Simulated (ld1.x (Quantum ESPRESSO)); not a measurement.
**Plane-wave convergence, TM potential for einsteinium (Es)**

ld1.x (Quantum ESPRESSO) 7.5 input, shortened:

```
&input
   title='Es', zed=99., rel=1, dft='BP', iswitch=3,
   config='[Rn] 5f10 6d1 7s2 7p0'
 /
 &inputp
   pseudotype=2, tm=.true., lloc=2,
   nlcc=.true., rcore=2.85
 /
3
7S  1  0   2.00   0.00  3.30  3.30  0.0
7P  2  1   0.00   0.00  4.20  4.20  0.0
6D  3  2   1.00   0.00  2.90  2.90  0.0
 &test
   configts(1)='6d1 7s2 7p0'
 /
```

The pseudo-atom Hamiltonian at the reference potential is diagonalised in spherical Bessel functions j_l(qr) that vanish at 20 bohr, with q² up to the cutoff. All-electron valence levels (Ry): 7s -0.3626, 7p -0.0862, 6d -0.1353.

**Question.** How do the lowest levels (Ry) of each channel move with the cutoff, and are there ghosts?

**Answer.**

```json
{"cutoff (Ry)": "8", "s #1": "-0.7475", "s #2": "-0.3606", "p #1": "-0.0861", "d #1": "-0.1155", "d #2": "0.0521", "f #1": "0.0928", "f #2": "0.2084", "Σ f·Δε (mRy)": "23.9"}
{"cutoff (Ry)": "10", "s #1": "-0.8567", "s #2": "-0.3620", "p #1": "-0.0862", "d #1": "-0.1280", "d #2": "0.0512", "f #1": "0.0928", "f #2": "0.2083", "Σ f·Δε (mRy)": "8.5"}
{"cutoff (Ry)": "12", "s #1": "-0.8929", "s #2": "-0.3625", "p #1": "-0.0862", "d #1": "-0.1333", "d #2": "0.0509", "f #1": "0.0928", "f #2": "0.2083", "Σ f·Δε (mRy)": "2.3"}
{"cutoff (Ry)": "15", "s #1": "-0.8995", "s #2": "-0.3625", "p #1": "-0.0862", "d #1": "-0.1349", "d #2": "0.0508", "f #1": "0.0928", "f #2": "0.2083", "Σ f·Δε (mRy)": "0.6"}
{"cutoff (Ry)": "18", "s #1": "-0.8999", "s #2": "-0.3626", "p #1": "-0.0862", "d #1": "-0.1353", "d #2": "0.0507", "f #1": "0.0928", "f #2": "0.2083", "Σ f·Δε (mRy)": "0.2"}
{"cutoff (Ry)": "21", "s #1": "-0.9006", "s #2": "-0.3626", "p #1": "-0.0862", "d #1": "-0.1353", "d #2": "0.0507", "f #1": "0.0928", "f #2": "0.2083", "Σ f·Δε (mRy)": "0.1"}
{"cutoff (Ry)": "400", "s #1": "-0.9012", "s #2": "-0.3626", "p #1": "-0.0862", "d #1": "-0.1353", "d #2": "0.0507", "f #1": "0.0928", "f #2": "0.2083", "Σ f·Δε (mRy)": "0.0"}
```

Result: ghost state, extra bound levels that the all-electron valence spectrum of the same l lacks: s at -12.3 eV (a true bound ghost makes a file unfit for plane-wave use); 10 mRy is reached at 10 Ry and 1 mRy at 15 Ry.

The run behind this took 2.7 s of wall time on one thread (processor not recorded).
